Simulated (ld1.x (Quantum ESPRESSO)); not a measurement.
## No (Z = 102): excitation energies, all-electron against TM

* Element: No (Z = 102)
* Generator: ld1.x (Quantum ESPRESSO) 7.5
* Type: norm-conserving Troullier–Martins (Kleinman–Bylander form)
* Functional: PBE
* Relativity: fully relativistic
* Frozen core: [Xe] 4f14 5d10
* Valence charge: 24
* Reference configuration: 5f14 6s2 6p6 6d0 7s0 7p0 (charge +2)
* Partial waves: 6s (bound): rc 1.95 bohr; 6p (bound): rc 1.45 bohr; 5f (bound): rc 1.30 bohr; 6d (bound, empty): rc 2.05 bohr
* Local potential: the d channel
* Core correction: a·sin(br)/r model core inside 1.00 bohr

Open shells are filled in proportion to 2j + 1 (rel_dist='average').

Energies are relative to the spin-unpolarised reference configuration 5f14 6s2 6p6 6d0 7s0 7p0; without spin polarisation the order of configurations can differ from experiment. The d channel is local and has no spin–orbit splitting in the pseudo-atom.

```
       valence configuration  charge  ΔE all-electron (eV)  error AE − PS (meV)
    5f14 6s2 6p6 6d0 7s2 7p0       0               -19.873                +1003
    5f13 6s2 6p6 6d0 7s0 7p0      +3                28.322                  -78
    5f14 6s2 6p5 6d0 7s2 7p0      +1                13.042                +1675
    5f14 6s2 6p6 6d0 7s0 7p1      +1                -8.363                  +13
  5f14 6s2 6p6 6d0 7s1.5 7p0    +0.5               -17.125                 +878
5f14 6s2 6p6 6d0.5 7s1.5 7p0       0               -17.951                 +763
```

Q: What are ΔE and the potential's error for 5f14 6s2 6p6 6d0 7s1 7p0?

A: ΔE = -12.961 eV all-electron; the error (AE − PS) is +678 meV.

The calculation behind this took 3.3 s of wall time on one thread (processor not recorded).
